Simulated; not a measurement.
CH9N3Si can be A, `CN[SiH](N)N`, or B, `NC(N)(N)[SiH3]`.

Calculated with an electronic-structure code (gas phase, PBE0-D4/def2-TZVP geometries, no zero-point term in ΔE). CCSD(T)/CBS is the MP2 limit (def2-TZVPP, def2-QZVPP) plus CCSD(T) − MP2 in def2-TZVPP, frozen cores. DFT in def2-TZVPP. B3LYP here is the variant with VWN-RPA as its local correlation; programs differ in this. One conformer a species, not always the lowest.

Which isomer does CCSD(T)/CBS put lower? Give the gap. (Estimate.)

Computed: A, by 74.1 kcal/mol.

Give E(B) − E(A) in kcal/mol with B2PLYP, B3LYP-D4, HF/def2-TZVPP, r2SCAN-D4, ωB97M-V, CCSD/def2-TZVPP, B3LYP. (An estimate is asked.)

The calculation gave: B2PLYP 75.1, B3LYP-D4 73.4, HF/def2-TZVPP 79.4, r2SCAN-D4 72.7, ωB97M-V 73.5, CCSD/def2-TZVPP 74.3, B3LYP 74.2. None reverses the order clearly.

Largest T1 diagnostic: 0.011.

From PBE to PBE0 (25 % exact exchange), in def2-TZVPP and without D4, E(B) − E(A) moves by +3.3 kcal/mol. The D4 term adds −0.8 kcal/mol with B3LYP and −0.4 kcal/mol with PBE0; it sums over pairs of atoms, weighted by their polarisabilities, and B3LYP, whose exchange is more repulsive, gets the larger term.

Wall-clock times of runs on species here (14 atoms): PBE0-D4/def2-TZVPP single point (2 runs), 3.5 to 5.5 s each; CCSD(T)/def2-TZVPP single point (2 runs), 3.3 to 4.9 min each. They ran on 4 threads of Arm Neoverse V1 or Intel Xeon Platinum 8259CL. The hosts were shared, and the program was a development build.
